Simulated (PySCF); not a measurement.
In(H)(Me)2(OH2) (C2H9InO), SMILES O.[CH3][InH][CH3] (of its parts, which are bonded in the computed structure), neutral, multiplicity 1.

The structure is a stationary point at B3LYP-D3(BJ)/def2-SVP. The structure was generated by enumeration; whether it is a known compound was not checked. The def2 effective core potentials stand for the cores of In; spin–orbit coupling is left out.

Vertical ionisation energy (IE) and electron affinity (EA) in eV. Rows of orbital energies are one-electron estimates. Where ΔSCF, EOM or ADC give a negative EA the extra electron is unbound and the value depends on the basis.

```csv
level,IE,EA
"−ε(HOMO), −ε(LUMO), CAM-B3LYP/def2-TZVP (PySCF)",8.05,-0.16
"−ε(HOMO), −ε(LUMO), PBE/def2-TZVP (PySCF)",5.60,1.36
```
